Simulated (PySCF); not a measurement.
The aim was a calculation of methylamine (CH$_{5}$N), singlet, at a GFN2-xTB geometry with PBE0/pcseg-1 run with PySCF.

PySCF was given this input:
```python
from pyscf import gto, scf, dft

mol = gto.M(
    atom='''
C 
N  1 1.452468
H  1 1.099759 2 114.427964
H  2 1.014762 1 110.218957 3 -59.287093
H  2 1.014762 4 107.560977 1 -120.189679
H  1 1.089474 3 108.360181 2 -121.291466
H  1 1.089474 6 108.394583 3 117.395025
''',
    basis='pcseg-1',
    charge=0,
    spin=1,
    verbose=5,
)

mf = dft.RKS(mol)
mf.xc = 'pbe0'
mf.kernel()
mf.analyze()
```

The log (banner, timings and long lists left out):

```
Traceback (most recent call last):
  File "input.py", line 3, in <module>
  File "site-packages/pyscf/gto/mole.py", line 119, in M
  File "site-packages/pyscf/gto/mole.py", line 2604, in build
  File "site-packages/pyscf/gto/mole.py", line 2392, in nelec
RuntimeError: Electron number 18 and spin 1 are not consistent
Note mol.spin = 2S = Nalpha - Nbeta, not 2S+1
```

**Question.** Diagnose this run.

**Answer.** spin was given the multiplicity 2S+1, but PySCF reads 2S. The program stops before any SCF cycle: `RuntimeError: Electron number 18 and spin 1 are not consistent`. Mend: spin=0.
```diff
     charge=0,
-    spin=1,
+    spin=0,
 )
```
The mended run converges to -95.71869 Eh.
